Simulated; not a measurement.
`[H]/C=C/c1ccc(/C=C/c2ccc(/C=C/c3ccc(/C=C/c4ccc(/C=C/c5ccc(/C=C/c6ccc(/C=C/c7ccccc7)cc6)cc5)cc4)cc3)cc2)cc1`, relaxed as a singlet with RKS r2SCAN-D4/def2-SVP, starting from the GFN2-xTB geometry. Force threshold 0.03 eV/Å.

Single mean-field runs in def2-SVP are fitted with def2-universal-jkfit.

Start:

Cartesian coordinates in Å:
```
H 9.877 -21.120 1.145
C 9.620 -20.082 1.022
C 8.424 -19.718 0.572
C 7.947 -18.359 0.366
C 8.756 -17.231 0.518
C 8.255 -15.968 0.300
C 6.920 -15.762 -0.072
C 6.453 -14.409 -0.288
C 5.185 -14.037 -0.531
C 4.699 -12.694 -0.760
C 3.333 -12.509 -1.003
C 2.807 -11.258 -1.222
C 3.616 -10.115 -1.207
C 2.993 -8.825 -1.401
C 3.590 -7.622 -1.366
C 2.923 -6.344 -1.485
C 3.638 -5.171 -1.208
C 3.035 -3.935 -1.233
C 1.679 -3.800 -1.549
C 0.968 -2.541 -1.541
C 1.445 -1.360 -1.113
C 0.717 -0.112 -1.054
C 1.397 1.048 -0.662
C 0.761 2.265 -0.581
C -0.600 2.388 -0.881
C -1.328 3.635 -0.808
C -0.797 4.858 -0.637
C -1.523 6.103 -0.528
C -2.917 6.198 -0.619
C -3.567 7.398 -0.450
C -2.860 8.576 -0.177
C -3.490 9.851 0.086
C -4.809 10.110 0.084
C -5.439 11.368 0.417
C -4.740 12.487 0.885
C -5.395 13.641 1.248
C -6.788 13.746 1.161
C -7.533 14.924 1.555
C -7.025 16.044 2.092
C -7.765 17.225 2.495
C -9.128 17.408 2.247
C -9.772 18.561 2.648
C -9.076 19.563 3.306
C -7.726 19.397 3.566
C -7.080 18.245 3.163
C -7.485 12.638 0.665
C -6.830 11.483 0.305
C -1.463 8.488 -0.124
C -0.814 7.288 -0.295
C -1.285 1.224 -1.252
C -0.647 0.009 -1.343
C 0.976 -4.968 -1.872
C 1.576 -6.205 -1.837
C 4.984 -10.299 -0.972
C 5.510 -11.552 -0.754
C 6.112 -16.894 -0.222
C 6.616 -18.157 -0.010
H 10.385 -19.373 1.291
H 7.702 -20.489 0.328
H 9.791 -17.348 0.801
H 8.902 -15.110 0.423
H 7.228 -13.655 -0.235
H 4.414 -14.795 -0.564
H 2.680 -13.371 -1.017
H 1.746 -11.148 -1.404
H 1.923 -8.873 -1.558
H 4.657 -7.561 -1.195
H 4.687 -5.244 -0.955
H 3.626 -3.061 -1.006
H -0.052 -2.601 -1.897
H 2.467 -1.298 -0.763
H 2.448 0.981 -0.416
H 1.323 3.130 -0.263
H -2.400 3.533 -0.911
H 0.278 4.960 -0.560
H -3.504 5.314 -0.820
H -4.644 7.420 -0.519
H -2.796 10.648 0.320
H -5.502 9.319 -0.173
H -3.665 12.450 0.976
H -4.815 14.476 1.610
H -8.601 14.847 1.400
H -5.959 16.110 2.268
H -9.688 16.646 1.728
H -10.827 18.683 2.446
H -9.584 20.465 3.613
H -7.174 20.168 4.084
H -6.026 18.124 3.370
H -8.562 12.693 0.571
H -7.398 10.643 -0.071
H -0.887 9.384 0.064
H 0.266 7.254 -0.237
H -2.341 1.286 -1.476
H -1.218 -0.861 -1.631
H -0.068 -4.892 -2.141
H 0.991 -7.076 -2.093
H 5.645 -9.446 -0.955
H 6.569 -11.651 -0.570
H 5.081 -16.783 -0.517
H 5.970 -19.015 -0.136
```

| step | energy (eV) | largest force component (eV/Å) | SCF passes |
| --- | --- | --- | --- |
| 1 | -58711.9220 | 0.607 | 21 |
| 2 | -58712.3021 | 0.191 | 20 |
| 3 (rejected) | -58712.2942 | 0.349 | 21 |
| 4 | -58712.3435 | 0.083 | 20 |
| 5 | -58712.3511 | 0.107 | 20 |
| 6 | -58712.3583 | 0.048 | 20 |
| 7 | -58712.3616 | 0.029 | 20 |
| 8 | -58712.3643 | 0.024 | 19 |
| 9 | -58712.3668 | 0.032 | 19 |
| 10 | -58712.3682 | 0.026 | 19 |
| 11 | -58712.3692 | 0.021 | 20 |

Force components are those of the run's own axes.

End:

Cartesian coordinates in Å:
```
H 10.105 -21.226 1.167
C 9.840 -20.178 1.010
C 8.598 -19.833 0.625
C 8.088 -18.483 0.375
C 8.876 -17.321 0.501
C 8.338 -16.064 0.259
C 6.986 -15.893 -0.120
C 6.479 -14.547 -0.340
C 5.208 -14.203 -0.677
C 4.690 -12.860 -0.870
C 3.317 -12.688 -1.152
C 2.764 -11.424 -1.314
C 3.551 -10.256 -1.205
C 2.913 -8.960 -1.352
C 3.496 -7.739 -1.213
C 2.837 -6.449 -1.328
C 3.576 -5.269 -1.074
C 2.993 -4.012 -1.134
C 1.625 -3.858 -1.456
C 0.942 -2.578 -1.500
C 1.478 -1.354 -1.250
C 0.772 -0.085 -1.240
C 1.480 1.096 -0.910
C 0.851 2.330 -0.833
C -0.534 2.458 -1.084
C -1.263 3.709 -0.970
C -0.752 4.920 -0.620
C -1.487 6.159 -0.445
C -2.892 6.267 -0.590
C -3.550 7.466 -0.373
C -2.847 8.638 0.002
C -3.490 9.911 0.275
C -4.820 10.185 0.210
C -5.464 11.450 0.523
C -4.763 12.599 0.964
C -5.427 13.774 1.278
C -6.835 13.876 1.174
C -7.584 15.073 1.523
C -7.089 16.211 2.073
C -7.843 17.403 2.445
C -9.229 17.550 2.212
C -9.900 18.706 2.602
C -9.212 19.750 3.234
C -7.839 19.625 3.469
C -7.166 18.467 3.078
C -7.532 12.737 0.716
C -6.866 11.558 0.403
C -1.445 8.534 0.133
C -0.785 7.331 -0.083
C -1.237 1.282 -1.439
C -0.608 0.049 -1.516
C 0.890 -5.037 -1.727
C 1.473 -6.294 -1.667
C 4.932 -10.429 -0.941
C 5.483 -11.689 -0.778
C 6.200 -17.059 -0.251
C 6.740 -18.316 -0.009
H 10.629 -19.440 1.183
H 7.862 -20.634 0.475
H 9.927 -17.403 0.793
H 8.971 -15.177 0.365
H 7.220 -13.752 -0.198
H 4.466 -15.000 -0.809
H 2.678 -13.573 -1.235
H 1.694 -11.324 -1.524
H 1.841 -9.006 -1.577
H 4.563 -7.688 -0.968
H 4.636 -5.359 -0.814
H 3.607 -3.133 -0.919
H -0.126 -2.643 -1.743
H 2.545 -1.285 -1.004
H 2.552 1.025 -0.699
H 1.443 3.208 -0.562
H -2.338 3.631 -1.174
H 0.325 5.000 -0.425
H -3.479 5.387 -0.867
H -4.638 7.498 -0.487
H -2.803 10.711 0.576
H -5.508 9.387 -0.094
H -3.675 12.567 1.064
H -4.843 14.636 1.612
H -8.661 15.009 1.327
H -6.015 16.266 2.291
H -9.787 16.751 1.717
H -10.974 18.798 2.411
H -9.744 20.656 3.540
H -7.290 20.434 3.960
H -6.091 18.373 3.265
H -8.621 12.786 0.618
H -7.437 10.689 0.061
H -0.872 9.422 0.420
H 0.303 7.282 0.035
H -2.309 1.353 -1.648
H -1.199 -0.830 -1.785
H -0.170 -4.948 -1.986
H 0.860 -7.172 -1.884
H 5.584 -9.555 -0.862
H 6.554 -11.774 -0.577
H 5.150 -16.981 -0.545
H 6.108 -19.203 -0.117
```

By distances, no bond broke or formed. The bond that changes most is C2–H58, from 1.08 to 1.09 Å (atoms count from 1).

The force fell under the threshold at step 7, but the optimiser went on and released 0.008 eV more. No frequencies were taken in this run, so the end may be a saddle point.

Hardware: 4 threads of AMD EPYC 7R13 on a shared host and a share (37 GiB) of an NVIDIA H100 80GB HBM3. Wall time 88 s, peak host memory 1.5 GiB.
